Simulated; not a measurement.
Reactions of CH5ClFGaSi (`F[CH2][GaH][SiH2]Cl`).

Gas-phase electronic energies from the program, PBE0-D4/def2-TZVP geometries. CCSD(T)/CBS adds triple-zeta CCSD(T) − MP2 to the extrapolated MP2 energy (def2 sets, frozen cores). This one scheme is used for every species, atoms too. Functionals use def2-TZVPP. B3LYP here is the variant with VWN-RPA as its local correlation; programs differ in this. Open shells (•) are unrestricted, without spin–orbit coupling. Spin–orbit coupling would lower the free atoms: a little for C, Cl, F, Si; clearly for Ga. Elements past krypton have def2 core potentials. For Ga, Sn outer-core shells are correlated without core-valence functions, so the limit isn't a true one: a few kJ/mol of doubt a bond, and 10 to 20 or more in all where bonds break to atoms. Scalar relativity is left out up to krypton. Each species was taken in one conformer, which may not be the lowest.

```
                                                                   reaction  B3LYP-D4 (kcal/mol)  ωB97M-V (kcal/mol)  HF/CBS(def2) (kcal/mol)
              `F[CH2][GaH][SiH2]Cl` + NH₃ → `[NH2][GaH][CH2]F` + `[SiH3]Cl`                 -7.8                -8.9                    -12.1
                `F[CH2][GaH][SiH2]Cl` + H–F → `F[CH2][GaH][F]` + `[SiH3]Cl`                -21.3               -22.0                    -28.3
        `F[CH2][GaH][SiH2]Cl` + `[SnH4]` → `F[CH2][GaH][SnH3]` + `[SiH3]Cl`                -10.1               -10.2                    -11.7
               `F[CH2][GaH][SiH2]Cl` + H₂S → `F[CH2][GaH][SH]` + `[SiH3]Cl`                -21.6               -22.5                    -24.6
              `F[CH2][GaH][SiH2]Cl` + CH₄ → `[CH3][GaH][CH2]F` + `[SiH3]Cl`                  8.1                 6.1                      4.8
                             `F[CH2][GaH][SiH2]Cl` → `C[SiH2][Ga]([F])[Cl]`                -62.6               -62.6                    -65.2
                   `F[CH2][GaH][SiH2]Cl` → C• + Cl• + F• + Ga• + 5 H• + Si•                724.4               730.4                    535.3
           `F[CH2][GaH][SiH2]Cl` + CH₃NH₂ → `C[NH][GaH][CH2]F` + `[SiH3]Cl`                 -9.2                -9.6                    -10.4
`F[CH2][GaH][SiH2]Cl` + `[AlH2][SH]` → `F[CH2][GaH][SH]` + `[AlH2][SiH2]Cl`                  7.1                 7.9                      6.9
```

Question: Give the CCSD(T)/CBS values in the same order. (An estimate is asked.)

Answer: Computed: -9.5, -19.7, -11.6, -22.6, 6.0, -63.5, 732.3, -10.8, 6.9 kcal/mol.

Largest T1 diagnostic: 0.014, for `C[NH][GaH][CH2]F`.

Wall-clock times of runs on species here (2 to 12 atoms): PBE0-D4/def2-TZVPP single point (17 runs), 0.15 to 7 s each on 2 to 4 threads; B3LYP-D4/def2-TZVPP single point (17 runs), 0.25 to 11 s each on 2 to 4 threads; B97M-V/def2-TZVPP single point (14 runs), 0.45 to 19 s each on 2 to 4 threads; CCSD(T)/def2-TZVPP single point (17 runs), 0.25 s to 5.1 min each on 2 to 4 threads, plus one NVIDIA H100 GPU for one of the runs; PBE0-D4/def2-TZVP relaxation (17 runs), 0.6 s to 4.9 min each on 2 to 4 threads, plus one NVIDIA H100 GPU for one of the runs; PBE0-D4/def2-TZVP vibrational analysis (14 runs), 1.2 s to 5.5 min each on 2 to 4 threads, plus one NVIDIA H100 GPU for one of the runs. They ran on various AMD EPYC, Arm Neoverse and Intel Xeon processors (where recorded). Some hosts and some GPUs were shared, and the program was a development build.
